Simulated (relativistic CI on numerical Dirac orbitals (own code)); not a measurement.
## Inner-shell lines of Ti⁷⁺

Method of calculation: Dirac-Coulomb-Breit CI, KLI orbitals optimised for each configuration, model QED (radiative potential, 1s self-energy scaled to tabulated hydrogen-like ionisation energies), valence Slater integrals scaled by 0.85 (own radial code, finite nucleus).

Configurations in the expansion (outside the closed core 1s2 2s2): 2p⁶3s²3p³, 2p⁵3s²3p³3d, 2p⁵3s²3p³4s, 2p⁵3s²3p³4d, 2p⁶3s3p⁴, 2p⁵3s3p⁴4s. Levels of other configurations are missing.

The table holds the strongest lines. The upper levels have an inner-shell vacancy. Auger decay, open to those above the ionisation limit, is not computed, and radiative decays to configurations outside the model are missing too. Absolute energies can be off by a few tenths of a per cent, so close lines can change order. LS names give the leading component, which can be well under half, for lower levels too. Brackets number the levels in order of energy.

```csv
λ (Å),Upper,Lower,A (s⁻¹),gA (s⁻¹)
25.6458,2p⁵3s²3p³3d ⁴D5/2 [71],2p⁶3s²3p³ ⁴S°3/2 [1],6.35e+11,3.81e+12
25.5433,2p⁵3s²3p³3d ⁴P5/2 [93],2p⁶3s²3p³ ⁴S°3/2 [1],6.70e+11,4.02e+12
25.5405,2p⁵3s²3p³3d ⁴F7/2 [130],2p⁶3s²3p³ ²D°5/2 [3],4.72e+11,3.78e+12
25.5258,2p⁵3s²3p³3d ⁴P3/2 [94],2p⁶3s²3p³ ⁴S°3/2 [1],1.22e+12,4.88e+12
25.4966,2p⁵3s²3p³3d ⁴F5/2 [136],2p⁶3s²3p³ ²D°3/2 [2],6.02e+11,3.61e+12
25.4902,2p⁵3s²3p³3d ²F7/2 [139],2p⁶3s²3p³ ²D°5/2 [3],8.51e+11,6.81e+12
25.4833,2p⁵3s²3p³3d ²F5/2 [141],2p⁶3s²3p³ ²D°5/2 [3],6.08e+11,3.65e+12
25.42,2p⁵3s²3p³3d ²F7/2 [152],2p⁶3s²3p³ ²D°5/2 [3],1.88e+12,1.51e+13
25.3994,2p⁵3s²3p³3d ²D5/2 [179],2p⁶3s²3p³ ²P°3/2 [5],7.21e+11,4.33e+12
25.3901,2p⁵3s²3p³3d ²F5/2 [156],2p⁶3s²3p³ ²D°3/2 [2],1.18e+12,7.08e+12
25.386,2p⁵3s²3p³3d ⁴P5/2 [122],2p⁶3s²3p³ ⁴S°3/2 [1],7.97e+11,4.78e+12
25.383,2p⁵3s²3p³3d ²P3/2 [180],2p⁶3s²3p³ ²P°1/2 [4],1.20e+12,4.81e+12
25.3638,2p⁵3s²3p³3d ²F5/2 [160],2p⁶3s²3p³ ²D°3/2 [2],8.79e+11,5.27e+12
25.3542,2p⁵3s²3p³3d ²D3/2 [185],2p⁶3s²3p³ ²P°1/2 [4],3.59e+12,1.44e+13
25.3523,2p⁵3s²3p³3d ²F5/2 [165],2p⁶3s²3p³ ²D°5/2 [3],1.77e+12,1.06e+13
25.3512,2p⁵3s²3p³3d ²P1/2 [186],2p⁶3s²3p³ ²P°1/2 [4],1.97e+12,3.94e+12
25.3455,2p⁵3s²3p³3d ²F5/2 [165],2p⁶3s²3p³ ²D°3/2 [2],6.77e+11,4.06e+12
25.3388,2p⁵3s²3p³3d ²D5/2 [188],2p⁶3s²3p³ ²P°3/2 [5],2.66e+12,1.60e+13
25.3204,2p⁵3s²3p³3d ⁴D7/2 [170],2p⁶3s²3p³ ²D°5/2 [3],5.36e+11,4.29e+12
25.3153,2p⁵3s²3p³3d ⁴P1/2 [132],2p⁶3s²3p³ ⁴S°3/2 [1],2.30e+12,4.61e+12
25.3125,2p⁵3s²3p³3d ²P3/2 [191],2p⁶3s²3p³ ²P°3/2 [5],3.26e+12,1.30e+13
25.2758,2p⁵3s²3p³3d ²F7/2 [175],2p⁶3s²3p³ ²D°5/2 [3],5.73e+11,4.59e+12
25.2698,2p⁵3s²3p³3d ²D3/2 [177],2p⁶3s²3p³ ²D°5/2 [3],1.09e+12,4.36e+12
25.2631,2p⁵3s²3p³3d ²D3/2 [177],2p⁶3s²3p³ ²D°3/2 [2],9.44e+11,3.77e+12
25.2501,2p⁵3s²3p³3d ²D5/2 [179],2p⁶3s²3p³ ²D°5/2 [3],1.04e+12,6.24e+12
25.2387,2p⁵3s²3p³3d ²S1/2 [196],2p⁶3s²3p³ ²P°3/2 [5],1.95e+12,3.90e+12
25.2346,2p⁵3s²3p³3d ²F7/2 [181],2p⁶3s²3p³ ²D°5/2 [3],1.01e+12,8.05e+12
25.232,2p⁵3s²3p³3d ⁴P5/2 [148],2p⁶3s²3p³ ⁴S°3/2 [1],1.51e+12,9.06e+12
25.2053,2p⁵3s²3p³3d ²P1/2 [186],2p⁶3s²3p³ ²D°3/2 [2],2.99e+12,5.98e+12
25.1641,2p⁵3s²3p³3d ²P3/2 [191],2p⁶3s²3p³ ²D°5/2 [3],1.61e+12,6.45e+12
22.5953,2p⁵3s²3p³4d ²D5/2 [355],2p⁶3s²3p³ ²D°5/2 [3],7.38e+11,4.43e+12
22.5917,2p⁵3s²3p³4d ²P3/2 [357],2p⁶3s²3p³ ²D°5/2 [3],1.02e+12,4.07e+12
22.575,2p⁵3s²3p³4d ⁴P5/2 [295],2p⁶3s²3p³ ⁴S°3/2 [1],9.95e+11,5.97e+12
22.3723,2p⁵3s²3p³4d ²G7/2 [441],2p⁶3s²3p³ ²D°5/2 [3],4.93e+11,3.95e+12
22.3656,2p⁵3s²3p³4d ²P3/2 [443],2p⁶3s²3p³ ²D°5/2 [3],9.25e+11,3.70e+12
```

Time and hardware: the run behind this took 0.45 s of wall time on one thread (processor not recorded).
